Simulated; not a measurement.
Relaxation of C3H9Ge (intended: SMILES C[CH][CH2][GeH3]; all coordinates scaled by 0.88). Method: PBE0/def2-TZVP, unrestricted.

Input:
```yaml
crystal:
  periodic: [false, false, false]
  atoms:
    - { symbol: C, position_ang: [1.4325, 0.8306, -0.1981] }
    - { symbol: C, position_ang: [0.9137, -0.3385, 0.0462] }
    - { symbol: C, position_ang: [-0.1561, -0.4377, 0.7439] }
    - { symbol: Ge, position_ang: [-1.622, -0.3637, -0.2722] }
    - { symbol: H, position_ang: [2.2429, 0.7563, -0.7011] }
    - { symbol: H, position_ang: [1.6204, 1.2998, 0.6213] }
    - { symbol: H, position_ang: [0.8179, 1.3869, -0.6952] }
    - { symbol: H, position_ang: [1.2416, -1.1011, -0.413] }
    - { symbol: H, position_ang: [-0.2082, -1.2737, 1.212] }
    - { symbol: H, position_ang: [-0.2262, 0.2782, 1.3791] }
    - { symbol: H, position_ang: [-1.7272, -1.44, -1.0211] }
    - { symbol: H, position_ang: [-1.577, 0.6539, -1.1067] }
    - { symbol: H, position_ang: [-2.7522, -0.2511, 0.4047] }
basis:
  gaussian: { orbitals: def2-TZVP }
hamiltonian:
  xc: pbe0
magnetization:
  spin_polarized: true
  initial_magnetization: 1
relax:
  f_tol: 0.004
  max_steps: 150
  escape_saddle: false
```

Output:

```
[...]
reference -59764.43872434 eV, -2196.3026133280 hartree; 30, 29 occupied and 165, 166 virtual orbitals, 1337 factors
relax step   6: F+E_penalty+E_count = -59764.43868957 eV  Δ(F+E_penalty+E_count) = -7.372e-3 eV  max|allowed force component| = 5.896e-2 eV/Å  Δτ_max = 0.1054 Å  (32 SCF iters, accepted)
these checks for a lower state are left out or cut short: starts, cluster_reference, orbital_swaps, neighbouring_geometries, increment
integrals: 0.12 GiB planned
1337 factors; their error is unknown
mean field: 1.43 GiB planned
mean field -59764.43975694 eV, -2196.3026512755 hartree, gradient 2.7e-5 eV, S^2 0.755604; 0 other end points of the search recorded, 0 dependent functions left out
the calculation of the forces begins
reference -59764.43979170 eV, -2196.3026525526 hartree; 30, 29 occupied and 165, 166 virtual orbitals, 1337 factors
relax step   7: F+E_penalty+E_count = -59764.43975694 eV  Δ(F+E_penalty+E_count) = -1.067e-3 eV  max|allowed force component| = 2.021e-2 eV/Å  Δτ_max = 0.0195 Å  (32 SCF iters, accepted)
these checks for a lower state are left out or cut short: starts, cluster_reference, orbital_swaps, neighbouring_geometries, increment
integrals: 0.12 GiB planned
1337 factors; their error is unknown
mean field: 1.44 GiB planned
mean field evaluation 64: about -59764.4397 eV, gradient 3.1e-1 eV
mean field -59764.44002801 eV, -2196.3026612368 hartree, gradient 2.6e-5 eV, S^2 0.755605; 0 other end points of the search recorded, 0 dependent functions left out
the calculation of the forces begins
reference -59764.44006277 eV, -2196.3026625145 hartree; 30, 29 occupied and 165, 166 virtual orbitals, 1337 factors
relax step   8: F+E_penalty+E_count = -59764.44002801 eV  Δ(F+E_penalty+E_count) = -2.711e-4 eV  max|allowed force component| = 5.445e-3 eV/Å  Δτ_max = 0.0228 Å  (32 SCF iters, accepted)
these checks for a lower state are left out or cut short: starts, cluster_reference, orbital_swaps, neighbouring_geometries, increment
integrals: 0.12 GiB planned
1337 factors; their error is unknown
mean field: 1.44 GiB planned
mean field -59764.44012840 eV, -2196.3026649263 hartree, gradient 2.7e-5 eV, S^2 0.755606; 0 other end points of the search recorded, 0 dependent functions left out
the calculation of the forces begins
reference -59764.44016320 eV, -2196.3026662053 hartree; 30, 29 occupied and 165, 166 virtual orbitals, 1337 factors
relax step   9: F+E_penalty+E_count = -59764.44012840 eV  Δ(F+E_penalty+E_count) = -1.004e-4 eV  max|allowed force component| = 1.909e-2 eV/Å  Δτ_max = 0.0297 Å  (33 SCF iters, accepted)
these checks for a lower state are left out or cut short: starts, cluster_reference, orbital_swaps, neighbouring_geometries, increment
integrals: 0.12 GiB planned
1337 factors; their error is unknown
mean field: 1.44 GiB planned
mean field -59764.44013234 eV, -2196.3026650711 hartree, gradient 2.7e-5 eV, S^2 0.755601; 0 other end points of the search recorded, 0 dependent functions left out
the calculation of the forces begins
reference -59764.44016715 eV, -2196.3026663503 hartree; 30, 29 occupied and 165, 166 virtual orbitals, 1337 factors
relax step  10: F+E_penalty+E_count = -59764.44013234 eV  Δ(F+E_penalty+E_count) = -3.940e-6 eV  max|allowed force component| = 2.181e-2 eV/Å  Δτ_max = 0.0176 Å  (33 SCF iters, accepted)
these checks for a lower state are left out or cut short: starts, cluster_reference, orbital_swaps, neighbouring_geometries, increment
integrals: 0.12 GiB planned
1337 factors; their error is unknown
mean field: 1.44 GiB planned
mean field -59764.44017007 eV, -2196.3026664574 hartree, gradient 1.0e-5 eV, S^2 0.755602; 0 other end points of the search recorded, 0 dependent functions left out
the calculation of the forces begins
reference -59764.44020488 eV, -2196.3026677368 hartree; 30, 29 occupied and 165, 166 virtual orbitals, 1337 factors
relax step  11: F+E_penalty+E_count = -59764.44017007 eV  Δ(F+E_penalty+E_count) = -3.772e-5 eV  max|allowed force component| = 3.451e-3 eV/Å  Δτ_max = 0.0042 Å  (27 SCF iters, accepted)
these checks for a lower state are left out or cut short: starts, cluster_reference, orbital_swaps, neighbouring_geometries, increment
integrals: 0.12 GiB planned
1337 factors; their error is unknown
mean field: 1.44 GiB planned
mean field -59764.44017977 eV, -2196.3026668140 hartree, gradient 1.1e-5 eV, S^2 0.755602; 0 other end points of the search recorded, 0 dependent functions left out
the calculation of the forces begins
reference -59764.44021459 eV, -2196.3026680937 hartree; 30, 29 occupied and 165, 166 virtual orbitals, 1337 factors
relax step  12: F+E_penalty+E_count = -59764.44017977 eV  Δ(F+E_penalty+E_count) = -9.704e-6 eV  max|allowed force component| = 4.510e-3 eV/Å  Δτ_max = 0.0046 Å  (26 SCF iters, accepted)
these checks for a lower state are left out or cut short: starts, cluster_reference, orbital_swaps, neighbouring_geometries, increment
integrals: 0.12 GiB planned
1337 factors; their error is unknown
mean field: 1.44 GiB planned
mean field evaluation 96: about -59764.1830 eV, gradient 6.0e-4 eV
mean field -59764.44019170 eV, -2196.3026672524 hartree, gradient 2.7e-5 eV, S^2 0.755601; 0 other end points of the search recorded, 0 dependent functions left out
the calculation of the forces begins
reference -59764.44022653 eV, -2196.3026685326 hartree; 30, 29 occupied and 165, 166 virtual orbitals, 1337 factors
relax step  13: F+E_penalty+E_count = -59764.44019170 eV  Δ(F+E_penalty+E_count) = -1.193e-5 eV  max|allowed force component| = 8.086e-3 eV/Å  Δτ_max = 0.0098 Å  (34 SCF iters, accepted)
these checks for a lower state are left out or cut short: starts, cluster_reference, orbital_swaps, neighbouring_geometries, increment
integrals: 0.12 GiB planned
1337 factors; their error is unknown
mean field: 1.44 GiB planned
mean field -59764.44020001 eV, -2196.3026675578 hartree, gradient 2.7e-5 eV, S^2 0.755599; 0 other end points of the search recorded, 0 dependent functions left out
the calculation of the forces begins
reference -59764.44023486 eV, -2196.3026688386 hartree; 30, 29 occupied and 165, 166 virtual orbitals, 1337 factors
relax step  14: F+E_penalty+E_count = -59764.44020001 eV  Δ(F+E_penalty+E_count) = -8.311e-6 eV  max|allowed force component| = 6.209e-3 eV/Å  Δτ_max = 0.0093 Å  (34 SCF iters, accepted)
these checks for a lower state are left out or cut short: starts, cluster_reference, orbital_swaps, neighbouring_geometries, increment
integrals: 0.12 GiB planned
1337 factors; their error is unknown
mean field: 1.44 GiB planned
mean field -59764.44020457 eV, -2196.3026677255 hartree, gradient 2.7e-5 eV, S^2 0.755599; 0 other end points of the search recorded, 0 dependent functions left out
the calculation of the forces begins
reference -59764.44023944 eV, -2196.3026690067 hartree; 30, 29 occupied and 165, 166 virtual orbitals, 1337 factors
relax step  15: F+E_penalty+E_count = -59764.44020457 eV  Δ(F+E_penalty+E_count) = -4.564e-6 eV  max|allowed force component| = 2.046e-3 eV/Å  Δτ_max = 0.0088 Å  (34 SCF iters, accepted)
integrals: 0.12 GiB planned
1337 factors; their error is unknown
mean field: 1.44 GiB planned
mean field evaluation 128: about -59764.4402 eV, gradient 4.2e-2 eV
mean field -59764.44020457 eV, -2196.3026677255 hartree, gradient 8.5e-5 eV, S^2 0.755599; 1 other end points of the search recorded, 0 dependent functions left out
the calculation of the forces begins
reference -59764.44023943 eV, -2196.3026690067 hartree; 30, 29 occupied and 165, 166 virtual orbitals, 1337 factors
Total energy: -59764.44023943 eV, -2196.3026690067 hartree
Atom 0 at     1.622161     0.919248    -0.275439 Å, force     0.000934    -0.000781     0.000435 eV/Å
Atom 1 at     1.032741    -0.395956     0.073123 Å, force    -0.002046     0.001536     0.000058 eV/Å
Atom 2 at    -0.207011    -0.502203     0.856779 Å, force     0.001612    -0.000268     0.000153 eV/Å
Atom 3 at    -1.829739    -0.380001    -0.287619 Å, force     0.000688    -0.000161    -0.001966 eV/Å
Atom 4 at     2.640801     0.816855    -0.654590 Å, force    -0.001487     0.000989    -0.000183 eV/Å
Atom 5 at     1.648482     1.588423     0.592258 Å, force    -0.000388    -0.000662    -0.000494 eV/Å
Atom 6 at     1.044439     1.446694    -1.050840 Å, force     0.000955    -0.000606     0.000521 eV/Å
Atom 7 at     1.398082    -1.283475    -0.432569 Å, force     0.000064    -0.000071    -0.000025 eV/Å
Atom 8 at    -0.285617    -1.459404     1.379432 Å, force    -0.000708    -0.000080     0.000802 eV/Å
Atom 9 at    -0.291169     0.297656     1.599297 Å, force     0.000468    -0.000394    -0.000167 eV/Å
Atom 10 at    -1.838506    -1.549368    -1.288547 Å, force     0.000170    -0.000527     0.000145 eV/Å
Atom 11 at    -1.820330     0.942288    -1.076037 Å, force    -0.000934     0.000327     0.000444 eV/Å
Atom 12 at    -3.114234    -0.440857     0.564552 Å, force     0.000672     0.000696     0.000278 eV/Å
Dipole moment:     0.088391     0.015010     0.065174 e Å
```

Vibrations at the relaxed geometry, end of the output:

```
Atom 5 at     1.648482     1.588423     0.592258 Å, force    -0.000415    -0.000650    -0.000497 eV/Å
Atom 6 at     1.044439     1.446694    -1.050840 Å, force     0.000944    -0.000606     0.000520 eV/Å
Atom 7 at     1.398081    -1.283475    -0.432569 Å, force     0.000081    -0.000070    -0.000034 eV/Å
Atom 8 at    -0.285617    -1.459404     1.379432 Å, force    -0.000702    -0.000084     0.000798 eV/Å
Atom 9 at    -0.291169     0.297656     1.599297 Å, force     0.000496    -0.000385    -0.000189 eV/Å
Atom 10 at    -1.838506    -1.549368    -1.288547 Å, force     0.000172    -0.000528     0.000142 eV/Å
Atom 11 at    -1.820330     0.942288    -1.076037 Å, force    -0.000945     0.000328     0.000450 eV/Å
Atom 12 at    -3.114234    -0.440857     0.564552 Å, force     0.000670     0.000692     0.000286 eV/Å
Dipole moment:     0.088394     0.015010     0.065173 e Å
Vibrations: 66.06 101.79 113.78 203.94 372.90 434.32 483.97 501.23 628.16 802.69 824.36 882.44 883.10 913.98 990.95 1027.77 1134.49 1169.00 1216.39 1377.73 1411.92 1447.31 1465.18 1477.01 2123.86 2144.68 2148.00 2974.93 3046.43 3048.54 3105.84 3118.75 3186.40 cm⁻¹, zero-point energy 2.778976 eV
```

Outcome: the intended bonds are there; minimum. Another start of this set ends 18.4 kcal/mol lower at this level (C[CH2][GeH][CH3]; C1). <S²> = 0.76. Bonds are judged by distance (1.2 times the sum of covalent radii, 1.32 for bridging hydrogen, 1.5 where pieces are held stiffly; atoms across a flat four-ring of two O, N, S or halogen bridges, and doubly bridged s-block atoms, are not joined).
